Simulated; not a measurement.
Method: PBE-D3(BJ)/def2-SVP. Gas-phase values, no solvent.

Reference species: C15Si15H36 rod of 6 cages (neutral, multiplicity 1), one of a series of H-ended zinc-blende SiC [110] rods of face-fused cages.

```
Quantity         Result
-------------  --------
HOMO           -5.89 eV
dipole moment    4.58 D
HOMO–LUMO gap   4.73 eV
LUMO           -1.16 eV
```

After one change: the HOMO drops by 0.48 eV; the dipole moment decreases to 1.74 D; the HOMO–LUMO gap rises by 0.99 eV; the LUMO increases by 0.50 eV.

### Question
What was changed between the two runs? The new species is one of these.
A) C23Si23H52 rod of 10 cages
B) C11Si11H28 rod of 4 cages
C) C19Si19H44 rod of 8 cages
D) C7Si7H20 rod of 2 cages

### Answer
D, C7Si7H20 rod of 2 cages
